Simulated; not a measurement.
The numbers below are computed, except where a source is named.
All-electron atom: Cf4+ in [Rn] 5f8. Code: a radial shooting solver on a logarithmic mesh with Libxc functionals. Model: scalar-relativistic Kohn-Sham, Slater X-alpha with alpha = 0.902, spin-unpolarised, spherical densities, finite nucleus; Fermi nuclear charge, rms radius 5.84 fm (estimated from 0.836 A^(1/3) + 0.57 fm).

Unscreened Slater integrals over Kohn-Sham orbitals (cm^-1).

| integral | value |
|---|---|
| F0(5f,5f) | 190420 |
| F2(5f,5f) | 95834 |
| F4(5f,5f) | 63008 |
| F6(5f,5f) | 46421 |
| F0(5f,6p) | 147890 |
| F2(5f,6p) | 64654 |
| G2(5f,6p) | 39262 |
| G4(5f,6p) | 29732 |
| F0(5f,6s) | 169140 |
| G3(5f,6s) | 50946 |
| F0(5f,5d) | 217040 |
| F2(5f,5d) | 105890 |
| F4(5f,5d) | 69153 |
| G1(5f,5d) | 128030 |
| G3(5f,5d) | 79540 |
| G5(5f,5d) | 56942 |
| F0(6p,6p) | 129780 |
| F2(6p,6p) | 71498 |
| F0(6p,6s) | 140900 |
| G1(6p,6s) | 87766 |
| F0(6p,5d) | 157570 |
| F2(6p,5d) | 53238 |
| G1(6p,5d) | 15125 |
| G3(6p,5d) | 14680 |
| F0(6s,6s) | 157250 |
| F0(6s,5d) | 184620 |
| G2(6s,5d) | 31537 |
| F0(5d,5d) | 258900 |
| F2(5d,5d) | 137010 |
| F4(5d,5d) | 93582 |

Derived for the open shells (J is the average intra-shell exchange parameter used in DFT+U). 5f: F4/F2 = 0.657, F6/F2 = 0.484, J = (286 F2 + 195 F4 + 250 F6)/6435 = 7972 cm^-1.

Run time: the run behind this needed 0.37 s on one thread (processor not recorded).
